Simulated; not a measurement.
## Nudged elastic band run: ClFGaH$_{3}$N

Input file:

```yaml
crystal:
  periodic: [false, false, false]
  atoms:
    - { symbol: Ga, position_ang: [0.189146, -0.028528, 0.797164] }
    - { symbol: Cl, position_ang: [-1.123913, 1.791788, 1.257394] }
    - { symbol: H, position_ang: [1.588463, 0.252725, 0.178135] }
    - { symbol: "N", position_ang: [-1.35704, -0.327752, -0.432082] }
    - { symbol: H, position_ang: [-2.236581, -0.686366, -0.039515] }
    - { symbol: H, position_ang: [-1.553811, 0.267522, -1.244223] }
    - { symbol: F, position_ang: [-0.078764, -1.269389, 2.053126] }
magnetization:
  spin_polarized: true
  initial_magnetization: 1
basis:
  gaussian: { orbitals: def2-mTZVP }
hamiltonian:
  xc: pbe
neb:
  order_check: false
  images: 5
  f_tol: 0.03
  max_iterations: 60
  final_atoms:
    - { symbol: Ga, position_ang: [0.1226891, 0.06184309, 0.90404069] }
    - { symbol: Cl, position_ang: [0.44978701, -0.39265399, -1.31920198] }
    - { symbol: H, position_ang: [0.80210552, 1.34322973, 1.46954249] }
    - { symbol: "N", position_ang: [-1.73484668, 0.19723843, 0.18376525] }
    - { symbol: H, position_ang: [-2.24588414, -0.6703914, -0.01912255] }
    - { symbol: H, position_ang: [-2.04242133, 0.94139285, -0.4522134] }
    - { symbol: F, position_ang: [0.07607051, -1.48065871, 1.80318849] }
  initial_path:
    images:
      - { positions_ang: [[0.189146, -0.028528, 0.797164], [-1.123913, 1.791788, 1.257394], [1.588463, 0.252725, 0.178135], [-1.35704, -0.327752, -0.432082], [-2.236581, -0.686366, -0.039515], [-1.553811, 0.267522, -1.244223], [-0.078764, -1.269389, 2.053126]] }
      - { positions_ang: [[0.13425815, 0.01543635, 0.55297959], [-0.81933988, 1.21169831, 1.68592435], [1.53797643, 0.27479757, -0.07651363], [-1.4147183, -0.25898967, -0.64032784], [-2.18345176, -0.80055907, -0.36919245], [-1.64810231, 0.39919592, -1.39648199], [-0.17912233, -0.8415794, 2.81361097]] }
      - { positions_ang: [[0.0793703, 0.0594007, 0.30879517], [-0.51476675, 0.63160861, 2.1144547], [1.48748986, 0.29687014, -0.33116226], [-1.47239659, -0.19022735, -0.84857369], [-2.13032252, -0.91475213, -0.69886989], [-1.74239362, 0.53086984, -1.54874098], [-0.27948066, -0.41376981, 3.57409595]] }
      - { positions_ang: [[0.02448245, 0.10336504, 0.06461076], [-0.21019363, 0.05151892, 2.54298505], [1.43700329, 0.31894271, -0.58581089], [-1.53007489, -0.12146502, -1.05681953], [-2.07719329, -1.0289452, -1.02854734], [-1.83668493, 0.66254376, -1.70099996], [-0.37983899, 0.01403979, 4.33458092]] }
      - { positions_ang: [[0.057218, 0.08952439, 0.34442074], [0.00979991, -0.09653872, 1.25558937], [1.2253707, 0.66037172, 0.09930691], [-1.59833215, -0.01523054, -0.64329127], [-2.13342357, -0.90942726, -0.69207241], [-1.90526373, 0.75549346, -1.28473777], [-0.22786916, -0.48419305, 3.49078344]] }
      - { positions_ang: [[0.08995355, 0.07568374, 0.62423071], [0.22979346, -0.24459635, -0.0318063], [1.01373811, 1.00180072, 0.7844247], [-1.66658942, 0.09100395, -0.22976301], [-2.18965385, -0.78990933, -0.35559748], [-1.97384253, 0.84844316, -0.86847559], [-0.07589933, -0.98242588, 2.64698597]] }
      - { positions_ang: [[0.1226891, 0.06184309, 0.90404069], [0.44978701, -0.39265399, -1.31920198], [0.80210552, 1.34322973, 1.46954249], [-1.73484668, 0.19723843, 0.18376525], [-2.24588414, -0.6703914, -0.01912255], [-2.04242133, 0.94139285, -0.4522134], [0.07607051, -1.48065871, 1.80318849]] }
```

Run as:

```bash
$ dft run input.yaml --threads 4 --pin off --max-ram 5120MiB --backend cpu --events-out ev --progress --plain --runs-dir out
```

Output, in part (warnings, iteration lines, the closing report on the highest movable image, with atoms numbered from 0):

```
NEB end point (image 0): max|allowed force component| = 2.533e-2 eV/Å (the criterion of neb.relax_end_points is 1.000e-2)
NEB end point (image 6): max|allowed force component| = 4.651e-3 eV/Å (the criterion of neb.relax_end_points is 1.000e-2)
NEB iter   1: max|band force component| = 9.911e2 eV/Å  barrier→ = 297.8518 eV  barrier← = 297.8519 eV  Δτ_max = 0.1989 Å  (585 SCF iters)
NEB iter   2: max|band force component| = 5.929e2 eV/Å  barrier→ = 216.3819 eV  barrier← = 216.3820 eV  Δτ_max = 0.1995 Å  (246 SCF iters)
NEB iter   3: max|band force component| = 2.786e2 eV/Å  barrier→ = 117.7532 eV  barrier← = 117.7533 eV  Δτ_max = 0.2000 Å  (252 SCF iters)
NEB iter   4: max|band force component| = 1.780e2 eV/Å  barrier→ = 68.2463 eV  barrier← = 68.2464 eV  Δτ_max = 0.1983 Å  (247 SCF iters)
NEB iter   5: max|band force component| = 9.895e1 eV/Å  barrier→ = 33.5249 eV  barrier← = 33.5250 eV  Δτ_max = 0.1973 Å  (231 SCF iters)
NEB iter   6: max|band force component| = 5.133e1 eV/Å  barrier→ = 16.5077 eV  barrier← = 16.5078 eV  Δτ_max = 0.2000 Å  (203 SCF iters)
NEB iter   7: max|band force component| = 2.846e1 eV/Å  barrier→ = 8.2021 eV  barrier← = 8.2022 eV  Δτ_max = 0.2000 Å  (200 SCF iters)
NEB iter   8: max|band force component| = 1.630e1 eV/Å  barrier→ = 4.3861 eV  barrier← = 4.3862 eV  Δτ_max = 0.2000 Å  (193 SCF iters)
NEB iter   9: max|band force component| = 1.059e1 eV/Å  barrier→ = 3.2842 eV  barrier← = 3.2843 eV  Δτ_max = 0.2000 Å  (190 SCF iters)
NEB iter  10: max|band force component| = 4.609e0 eV/Å  barrier→ = 2.4889 eV  barrier← = 2.4890 eV  Δτ_max = 0.2000 Å  (199 SCF iters)
NEB iter  11: max|band force component| = 2.099e0 eV/Å  barrier→ = 2.3181 eV  barrier← = 2.3182 eV  Δτ_max = 0.2000 Å  (205 SCF iters)
NEB iter  12: max|band force component| = 9.783e-1 eV/Å  barrier→ = 2.2608 eV  barrier← = 2.2609 eV  Δτ_max = 0.2000 Å  (189 SCF iters)
NEB iter  13: max|band force component| = 9.882e-1 eV/Å  barrier→ = 2.2172 eV  barrier← = 2.2173 eV  Δτ_max = 0.2000 Å  (196 SCF iters)
NEB iter  14: max|band force component| = 6.508e-1 eV/Å  barrier→ = 2.1740 eV  barrier← = 2.1741 eV  Δτ_max = 0.2000 Å  (192 SCF iters)
NEB iter  15: max|band force component| = 9.114e-1 eV/Å  barrier→ = 2.1330 eV  barrier← = 2.1331 eV  Δτ_max = 0.1003 Å  (209 SCF iters)
NEB iter  16: max|band force component| = 3.409e-1 eV/Å  barrier→ = 2.1121 eV  barrier← = 2.1121 eV  CI = image 3  Δτ_max = 0.2000 Å  (205 SCF iters)
NEB iter  17: max|band force component| = 4.809e-1 eV/Å  barrier→ = 2.0719 eV  barrier← = 2.0720 eV  CI = image 3  Δτ_max = 0.1003 Å  (199 SCF iters)
NEB iter  18: max|band force component| = 2.738e-1 eV/Å  barrier→ = 2.0510 eV  barrier← = 2.0511 eV  CI = image 3  Δτ_max = 0.1016 Å  (188 SCF iters)
NEB iter  19: max|band force component| = 3.371e-1 eV/Å  barrier→ = 2.0303 eV  barrier← = 2.0304 eV  CI = image 3  Δτ_max = 0.1012 Å  (190 SCF iters)
NEB iter  20: max|band force component| = 3.911e-1 eV/Å  barrier→ = 2.0107 eV  barrier← = 2.0108 eV  CI = image 3  Δτ_max = 0.2000 Å  (187 SCF iters)
NEB iter  21: max|band force component| = 5.381e-1 eV/Å  barrier→ = 1.9814 eV  barrier← = 1.9815 eV  CI = image 3  Δτ_max = 0.2000 Å  (192 SCF iters)
NEB iter  22: max|band force component| = 4.900e-1 eV/Å  barrier→ = 1.9978 eV  barrier← = 1.9979 eV  CI = image 3  Δτ_max = 0.1007 Å  (194 SCF iters)
NEB iter  23: max|band force component| = 6.131e-1 eV/Å  barrier→ = 1.9887 eV  barrier← = 1.9888 eV  CI = image 3  Δτ_max = 0.0501 Å  (188 SCF iters)
NEB iter  24: max|band force component| = 5.167e-1 eV/Å  barrier→ = 1.9831 eV  barrier← = 1.9832 eV  CI = image 3  Δτ_max = 0.1020 Å  (177 SCF iters)
NEB iter  25: max|band force component| = 5.373e-1 eV/Å  barrier→ = 1.9741 eV  barrier← = 1.9742 eV  CI = image 3  Δτ_max = 0.2000 Å  (186 SCF iters)
NEB iter  26: max|band force component| = 6.023e-1 eV/Å  barrier→ = 1.9745 eV  barrier← = 1.9746 eV  CI = image 3  Δτ_max = 0.0998 Å  (197 SCF iters)
NEB iter  27: max|band force component| = 4.725e-1 eV/Å  barrier→ = 1.9750 eV  barrier← = 1.9751 eV  CI = image 3  Δτ_max = 0.0992 Å  (184 SCF iters)
NEB iter  28: max|band force component| = 1.924e-1 eV/Å  barrier→ = 1.9719 eV  barrier← = 1.9720 eV  CI = image 3  Δτ_max = 0.1963 Å  (176 SCF iters)
NEB iter  29: max|band force component| = 2.558e-1 eV/Å  barrier→ = 1.9704 eV  barrier← = 1.9705 eV  CI = image 3  Δτ_max = 0.0994 Å  (181 SCF iters)
NEB iter  30: max|band force component| = 1.540e-1 eV/Å  barrier→ = 1.9707 eV  barrier← = 1.9708 eV  CI = image 3  Δτ_max = 0.1957 Å  (173 SCF iters)
NEB iter  31: max|band force component| = 1.783e-1 eV/Å  barrier→ = 1.9718 eV  barrier← = 1.9719 eV  CI = image 3  Δτ_max = 0.0994 Å  (188 SCF iters)
NEB iter  32: max|band force component| = 1.690e-1 eV/Å  barrier→ = 1.9714 eV  barrier← = 1.9715 eV  CI = image 3  Δτ_max = 0.0995 Å  (179 SCF iters)
NEB iter  33: max|band force component| = 1.710e-1 eV/Å  barrier→ = 1.9706 eV  barrier← = 1.9707 eV  CI = image 3  Δτ_max = 0.1007 Å  (181 SCF iters)
NEB iter  34: max|band force component| = 1.658e-1 eV/Å  barrier→ = 1.9708 eV  barrier← = 1.9709 eV  CI = image 3  Δτ_max = 0.1004 Å  (171 SCF iters)
NEB iter  35: max|band force component| = 1.501e-1 eV/Å  barrier→ = 1.9709 eV  barrier← = 1.9710 eV  CI = image 3  Δτ_max = 0.0939 Å  (172 SCF iters)
NEB iter  36: max|band force component| = 1.478e-1 eV/Å  barrier→ = 1.9709 eV  barrier← = 1.9710 eV  CI = image 3  Δτ_max = 0.0312 Å  (167 SCF iters)
NEB iter  37: max|band force component| = 1.229e-1 eV/Å  barrier→ = 1.9709 eV  barrier← = 1.9710 eV  CI = image 3  Δτ_max = 0.0157 Å  (151 SCF iters)
NEB iter  38: max|band force component| = 6.399e-2 eV/Å  barrier→ = 1.9709 eV  barrier← = 1.9710 eV  CI = image 3  Δτ_max = 0.0099 Å  (153 SCF iters)
NEB iter  39: max|band force component| = 1.099e-2 eV/Å  barrier→ = 1.9709 eV  barrier← = 1.9710 eV  CI = image 3  Δτ_max = 0.0000 Å  (572 SCF iters)
Total energy: -69140.33736234 eV, -2540.8605330623 hartree
Atom 0 at     0.267915     0.243768     0.010982 Å, force    -0.000246    -0.001333     0.000967 eV/Å
Atom 1 at     0.562404     0.191795     2.225662 Å, force    -0.000382    -0.000212     0.000503 eV/Å
Atom 2 at     1.540267     0.596614    -0.805581 Å, force    -0.000271     0.000721     0.000417 eV/Å
Atom 3 at    -1.435499    -0.148144    -0.396867 Å, force     0.004572     0.001341    -0.004857 eV/Å
Atom 4 at    -2.070246    -0.343925     0.378265 Å, force    -0.000493    -0.000070     0.001483 eV/Å
Atom 5 at    -1.843773    -0.192220    -1.325439 Å, force    -0.003373    -0.000855     0.001608 eV/Å
Atom 6 at    -1.593569    -0.347887     2.482976 Å, force     0.000192     0.000409    -0.000121 eV/Å
Dipole moment:     0.265823     0.111554    -0.803087 e Å
```

The forces met the threshold. Neighbouring images differ by up to 1.6 eV, so the band resolves the path poorly. A vibrational analysis at the climbing image gives one clearly imaginary mode, 94i cm⁻¹: a first-order saddle point.

Final band:

```json
{"image": "0", "path coordinate (Å)": "0.00", "energy (eV)": "0.00"}
{"image": "1", "path coordinate (Å)": "2.34", "energy (eV)": "0.05"}
{"image": "2", "path coordinate (Å)": "4.67", "energy (eV)": "0.34"}
{"image": "3", "path coordinate (Å)": "7.01", "energy (eV)": "1.97"}
{"image": "4", "path coordinate (Å)": "9.34", "energy (eV)": "0.34"}
{"image": "5", "path coordinate (Å)": "11.68", "energy (eV)": "0.05"}
{"image": "6", "path coordinate (Å)": "14.02", "energy (eV)": "0.00"}
```

Time of the run: 5 min on 4 threads of Arm Neoverse V2, with other jobs on the host, peak memory 0.23 GiB.
